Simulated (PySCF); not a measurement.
C₃H₉OSi, charge +1, triplet, geometry from GFN2-xTB of the parent state (a state made from the parent by changing its charge; the spin is typed, not shown lowest); PySCF with MP2/3-21G.

PySCF was given this input:
```python
from pyscf import gto, scf, mp

mol = gto.Mole()
mol.atom = '''
    C     2.19090176   -0.87142099    0.22398018
    O     1.08955479    0.01458566    0.21356373
    Si   -0.45273702    0.16136378   -0.04972448
    C    -0.92834794    1.93863892    0.29234479
    C    -1.51413006   -1.28016632   -0.61479733
    H     2.20341066   -1.48596167   -0.67462738
    H     2.13813902   -1.50946644    1.10565763
    H     3.09467653   -0.26486022    0.26786336
    H    -1.37996895    2.40672912   -0.58092587
    H    -1.65873895    2.00819984    1.09705599
    H    -0.05426394    2.52734936    0.57817808
    H    -1.41579209   -2.13699941    0.05622657
    H    -1.22447893   -1.62162649   -1.61135523
    H    -2.57164617   -1.02145209   -0.65960617
'''
mol.basis = '3-21g'
mol.charge = 1
mol.spin = 2
mol.verbose = 4
mol.build()

mf = scf.UHF(mol)
mf.kernel()

pt = mp.MP2(mf)
pt.kernel()
print('E(MP2) = %.10f' % pt.e_tot)
mf.analyze()
```

Question: Write the output that PySCF gives for this input, abridged.

Answer: 
```
PySCF version 2.14.0

[INPUT] verbose = 4
[INPUT] num. atoms = 14
[INPUT] num. electrons = 48
[INPUT] charge = 1
[INPUT] spin (= nelec alpha-beta = 2S) = 2
[INPUT] symmetry False subgroup None
[INPUT] Mole.unit = angstrom
[INPUT] Symbol           X                Y                Z      unit          X                Y                Z       unit  Magmom
[...]
nuclear repulsion = 235.242773248216
number of shells = 45
number of NR pGTOs = 114
number of NR cGTOs = 67
basis = 3-21g
ecp = {}

******** <class 'pyscf.scf.uhf.UHF'> ********
method = UHF
initial guess = minao
damping factor = 0
level_shift factor = 0
DIIS = <class 'pyscf.scf.diis.CDIIS'>
diis_start_cycle = 1
diis_space = 8
diis_damp = 0
SCF conv_tol = 1e-09
SCF conv_tol_grad = None
SCF max_cycles = 50
direct_scf = True
direct_scf_tol = 1e-13
number electrons alpha = 25  beta = 23
Set gradient conv threshold to 3.16228e-05
init E= -480.388208390558

cycle= 1 E= -479.526752283454  delta_E= 0.861  |g|= 0.397  |ddm|= 2.32
cycle= 2 E= -479.613111025252  delta_E= -0.0864  |g|= 0.252  |ddm|= 0.622
cycle= 3 E= -479.63758014185  delta_E= -0.0245  |g|= 0.0579  |ddm|= 0.202
cycle= 4 E= -479.641859501549  delta_E= -0.00428  |g|= 0.0376  |ddm|= 0.0882
cycle= 5 E= -479.644238531207  delta_E= -0.00238  |g|= 0.0311  |ddm|= 0.0581
cycle= 6 E= -479.647768800906  delta_E= -0.00353  |g|= 0.0342  |ddm|= 0.0818
cycle= 7 E= -479.641721126439  delta_E= 0.00605  |g|= 0.0286  |ddm|= 0.157
cycle= 8 E= -479.632929252771  delta_E= 0.00879  |g|= 0.0512  |ddm|= 0.313
cycle= 9 E= -479.63342974904  delta_E= -0.0005  |g|= 0.049  |ddm|= 0.0177
cycle= 10 E= -479.639392607818  delta_E= -0.00596  |g|= 0.0363  |ddm|= 0.221
cycle= 11 E= -479.638910755004  delta_E= 0.000482  |g|= 0.0362  |ddm|= 0.0169
cycle= 12 E= -479.638408536222  delta_E= 0.000502  |g|= 0.0319  |ddm|= 0.0258
cycle= 13 E= -479.635174216357  delta_E= 0.00323  |g|= 0.0383  |ddm|= 0.127
cycle= 14 E= -479.635167687729  delta_E= 6.53e-06  |g|= 0.0383  |ddm|= 0.00462
cycle= 15 E= -479.635326896469  delta_E= -0.000159  |g|= 0.037  |ddm|= 0.00974
cycle= 16 E= -479.635188607785  delta_E= 0.000138  |g|= 0.0371  |ddm|= 0.013
cycle= 17 E= -479.634197619824  delta_E= 0.000991  |g|= 0.0369  |ddm|= 0.0526
cycle= 18 E= -479.633631472145  delta_E= 0.000566  |g|= 0.0388  |ddm|= 0.0301
cycle= 19 E= -479.64317290179  delta_E= -0.00954  |g|= 0.0299  |ddm|= 0.359
cycle= 20 E= -479.641993887086  delta_E= 0.00118  |g|= 0.0315  |ddm|= 0.0508
[...]
SCF not converged.
E(UMP2) = -480.079693863366  E_corr = -0.445258906606757
E(SCS-UMP2) = -480.081736494959  E_corr = -0.447301538200305
E(MP2) = -480.0796938634
Total Energy =                        -479.634434956758923
[...]
spin_pop of  4 C 3px      -0.00006
spin_pop of  4 C 3py       0.00016
spin_pop of  4 C 3pz       0.00039
spin_pop of  5 H 1s        0.00943
spin_pop of  5 H 2s       -0.00000
spin_pop of  6 H 1s        0.00707
spin_pop of  6 H 2s       -0.00008
spin_pop of  7 H 1s        0.00237
spin_pop of  7 H 2s        0.00009
spin_pop of  8 H 1s        0.01156
spin_pop of  8 H 2s        0.00073
spin_pop of  9 H 1s        0.01285
spin_pop of  9 H 2s        0.00078
spin_pop of  10 H 1s       -0.00122
spin_pop of  10 H 2s        0.00040
spin_pop of  11 H 1s        0.02130
spin_pop of  11 H 2s        0.00065
spin_pop of  12 H 1s        0.02577
spin_pop of  12 H 2s        0.00073
spin_pop of  13 H 1s       -0.01502
spin_pop of  13 H 2s        0.00013
 ** Mulliken Spin Density (per atom)  **
spin density of  0 C =     -0.01294
spin density of  1 O =      0.25794
spin density of  2 Si =      0.89446
spin density of  3 C =      0.47322
spin density of  4 C =      0.30980
spin density of  5 H =      0.00943
spin density of  6 H =      0.00699
spin density of  7 H =      0.00246
spin density of  8 H =      0.01228
spin density of  9 H =      0.01362
spin density of  10 H =     -0.00082
spin density of  11 H =      0.02195
spin density of  12 H =      0.02650
spin density of  13 H =     -0.01488
 ** Mulliken pop alpha/beta on meta-lowdin orthogonal AOs **
 ** Mulliken pop       alpha | beta **
In total            25.00000 | 23.00000
 ** Mulliken atomic charges   ( Nelec_alpha | Nelec_beta ) **
charge of  0C =      0.00069  (     2.99318      3.00612 )
charge of  1O =     -0.51995  (     4.38894      4.13101 )
charge of  2Si =      0.80039  (     7.04703      6.15257 )
charge of  3C =     -0.33756  (     3.40539      2.93217 )
charge of  4C =     -0.38045  (     3.34513      3.03533 )
charge of  5H =      0.10682  (     0.45130      0.44187 )
charge of  6H =      0.11126  (     0.44786      0.44087 )
charge of  7H =      0.13334  (     0.43456      0.43210 )
charge of  8H =      0.17861  (     0.41684      0.40455 )
charge of  9H =      0.17958  (     0.41702      0.40340 )
charge of  10H =      0.20730  (     0.39594      0.39676 )
charge of  11H =      0.17592  (     0.42301      0.40107 )
charge of  12H =      0.17160  (     0.42745      0.40095 )
charge of  13H =      0.17245  (     0.40633      0.42122 )

WARN: System has nonzero charge 1; the dipole moment is origin-dependent.
Location of origin: [0. 0. 0.]

Dipole moment(X, Y, Z, Debye): -2.81547,  0.35441, -0.53365
```

The run did not converge; its last values are not results.
